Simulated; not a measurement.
Reactions of `[F][Sn]([F])([F])[I]`.

Program: an electronic-structure code. Geometries: PBE0-D4/def2-TZVP. ΔE: electronic, gas phase. CBS: MP2 limit from def2 TZ/QZ plus the TZ coupled-cluster correction, frozen cores. This one scheme is used for every species, atoms too. Open shells (•) are unrestricted, without spin–orbit coupling. Spin–orbit coupling would lower the free atoms: a little for F; strongly for I, Sn. Elements past krypton have def2 core potentials. Bonds to I, Sn are less sure, by a few kJ/mol each and by 10 to 20 or more in all where they break to atoms, as the def2 sets lack core-valence functions. Each species was taken in one conformer, which may not be the lowest.

Q: Order these by ΔE at CCSD(T)/CBS, lowest first. (Estimate.)
A. `[F][Sn]([F])([F])[I]` + `N=C=O` → `O=C=[N][Sn]([F])([F])[F]` + HI
B. `[F][Sn]([F])([F])[I]` → `FI` + `[F][Sn][F]`
C. `[F][Sn]([F])([F])[I]` + `F[BH][AlH2]` → `[F][SnH]([F])[I]` + `F[BH][AlH][F]`
D. `[F][Sn]([F])([F])[I]` + H₂ → `[F][SnH]([F])[I]` + H–F
E. `[F][Sn]([F])([F])[I]` + dimethylamine → `C[N](C)[Sn]([F])([F])[F]` + HI
F. `[F][Sn]([F])([F])[I]` → 3 F• + I• + Sn•
G. `[F][Sn]([F])([F])[I]` + CH₄ → `[CH3][Sn]([F])([F])[I]` + H–F
H. `[F][Sn]([F])([F])[I]` + silanol → `[F][Sn]([F])([F])[SiH3]` + `OI`

A: C (-152.1 kJ/mol), D (+19.5 kJ/mol), G (+33.8 kJ/mol), A (+76.0 kJ/mol), E (+95.7 kJ/mol), B (+253.5 kJ/mol), H (+283.2 kJ/mol), F (+1582.1 kJ/mol).

Largest T1 diagnostic: 0.018, for `N=C=O`.

Wall-clock times of runs on species here (2 to 13 atoms): PBE0-D4/def2-TZVP relaxation (18 runs), 0.15 to 91 s each on 2 to 4 threads, plus one NVIDIA H100 GPU for one of the runs; PBE0-D4/def2-TZVP vibrational analysis (18 runs), 0.15 s to 2.2 min each on 2 to 4 threads, plus one NVIDIA H100 GPU for one of the runs. They ran on various AMD EPYC, Arm Neoverse and Intel Xeon processors (where recorded). Some hosts and some GPUs were shared, and the program was a development build.
